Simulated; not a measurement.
Sn, configuration [Kr] 4d10 5s1 5p2 5d1 (not the ground configuration). Calculated with a radial shooting solver on a logarithmic mesh with Libxc functionals: non-relativistic Kohn-Sham, AM05, spin-polarised, spherical densities, point nucleus; open shells are filled with parallel spins first (spin-orbit coupling, left out, can overturn this in heavy ions); relativity is left out, which matters for an element this heavy.

Radial electron density D(r) = 4 pi r^2 rho(r):

```
   r/bohr * D(r) (the largest magnitude, 81, reaches the edge; | marks zero)
 0.001911 | *
 0.002652 |   *
 0.003652 |      *
  0.00503 |          *
 0.006927 |                 *
 0.009539 |                         *
  0.01324 |                                  *
  0.01824 |                                        *
  0.02511 |                                         *
  0.03458 |                                     *
  0.04763 |                                     *
  0.06559 |                                             *
  0.09105 |                                                      *
   0.1254 |                                               *
   0.1727 |                                      *
   0.2378 |                                           *
   0.3275 |                                       *
   0.4546 |                  *
    0.626 |             *
   0.8621 |               *
    1.187 |        *
    1.635 |  *
     2.27 |*
    3.126 |*
    4.304 *
    5.928 *
    8.163 *
    11.33 *
    15.61 *
    21.49 *
```

D(r) has 4 maxima, at r = 0.0221, 0.0940, 0.268, 0.789 bohr, and minima at 0.0419, 0.178, 0.578 bohr, inside which lie 2.01, 11.33, 29.02 electrons.

Timing: the run behind this took 0.29 s on one thread (processor not recorded).
